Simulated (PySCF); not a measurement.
**Heavy-atom effects in SMILES C[PH](C)->[Pt-]([Cl])([Cl])[Cl], [C$_{2}$H$_{7}$Cl$_{3}$PPt]-**

Geometry (Å), atoms numbered from 1 in this order:
```xyz
14

Pt   -1.895    0.661    0.031
P     0.293    0.437    0.025
C     0.963   -0.543    1.415
C     0.981   -0.391   -1.454
H     1.046    1.640    0.093
H     0.710   -0.036    2.356
H     2.051   -0.696    1.345
H     0.426   -1.503    1.383
H     0.445   -1.349   -1.530
H     0.743    0.214   -2.340
H     2.068   -0.550   -1.385
Cl   -1.668    2.978    0.213
Cl   -4.250    0.803    0.028
Cl   -1.935   -1.708   -0.136
```

Total charge -1.

Calculated values (PySCF integrals, density fitting): GIAO shieldings, PBE0/pcSseg-1 (x2c-TZVPall-2c with s functions decontracted on Pt, pcSseg-1 with s functions decontracted on P, pcSseg-1 with s functions decontracted on Cl), isolated molecule, finite nuclei, PBE0-D3(BJ)/def2-SVP geometry.

Equivalent atoms are averaged.

Isotropic shieldings, spin-free X2C:
| atoms | σ (ppm) |
| --- | --- |
| Pt1 | 1838 |
| Cl12/Cl14 | 1105.1 |
| Cl13 | 969.7 |
| P2 | 327.1 |
| C3/C4 | 170.4 |
| H5 | 26.62 |
| H6/H7/H8/H9/H10/H11 | 29.88 |

(1) What does spin–orbit coupling add to each value?

(2) How much does spin–orbit coupling lower the total energy, and what happens to the HOMO–LUMO gap?

Results:

(1) 
| atoms | place against the nearest atom past Zn | spin change | σ, full (ppm) |
| --- | --- | --- | --- |
| Pt1 | itself | +4641 | 6478 |
| Cl12/Cl14 | bonded | +5.2 | 1110.3 |
| Cl13 | bonded | +21.9 | 991.5 |
| P2 | bonded | +70.8 | 397.9 |
| C3/C4 | 2 bonds away | +5.9 | 176.2 |
| H5 | 2 bonds away | +0.62 | 27.24 |
| H6/H7/H8/H9/H10/H11 | 3 bonds away | -0.06 | 29.82 |

Spin change: spin–orbit X2C less spin-free X2C; at a heavy nucleus it also holds the spin-dependent field terms, which shield all compounds of the element alike (a few ppm at F already). Among H and C the largest spin change is at C3/C4 (2 bonds away): shielded by 5.9 ppm, so its chemical shift falls against a spin-free estimate.

(2) With screened-nuclear spin–orbit coupling the energy falls by 468.3 eV, nearly all of it in the cores of the heavy atoms; the gap goes from 5.01 to 4.83 eV.

Time and hardware: of two timed runs behind this (inputs of 14 atoms), the shorter took 3.5 min of wall time and the longer 16 min, on one thread of Arm Neoverse V2. The hosts were shared, so the times are rough.
